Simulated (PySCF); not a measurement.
## Inner-shell spinors of the heavy atoms in Pt(CS)(CO)3, C₄O₃PtS

Geometry:
```tsv
atom	x (Å)	y (Å)	z (Å)
Pt1	0.004	-0.009	0.004
C2	-0.007	-0.005	1.931
S3	-0.002	-0.007	3.475
C4	1.863	-0.013	-0.694
O5	2.947	-0.009	-1.041
C6	-0.894	1.597	-0.749
O7	-1.407	2.537	-1.136
C8	-0.920	-1.612	-0.725
O9	-1.452	-2.549	-1.090
```

Method: core levels at PBE0/pcSseg-1 (x2c-TZVPall-2c with s functions decontracted on Pt, pcSseg-1 with s functions decontracted on S), isolated molecule, finite nuclei, structure from PBE0-D3(BJ)/def2-SVP; PySCF integrals, density fitting.

Spinor energies are not binding energies: they lack relaxation and carry the functional's self-interaction error, while the splittings of deep shells compare well with spectra.

List the spinor energies −ε of Pt1 between 25 eV and 9 keV with their spin–orbit splittings (2c X2C, spin–orbit coupling included (SNSO)).

Results:


```tsv
shell	−ε (eV)	splitting (eV)
3s	3258.4	
3p1/2	2999.0	380.92
3p3/2	2618.0	
3d3/2	2187.7	81.83
3d5/2	2105.9	
4s	711.1	
4p1/2	600.7	91.06
4p3/2	509.6	
4d3/2	328.8	17.15
4d5/2	311.7	
4f5/2	79.07	3.40
4f7/2	75.67	
5s	109.08	
5p1/2	73.26	15.14
5p3/2	58.12
```

Time and hardware: the PySCF run behind this (9 atoms in its input) took 6.7 min of wall time on one thread of Intel Xeon 6975P-C, with a peak memory of 2 GiB. The host was shared with other jobs, which can slow a run.
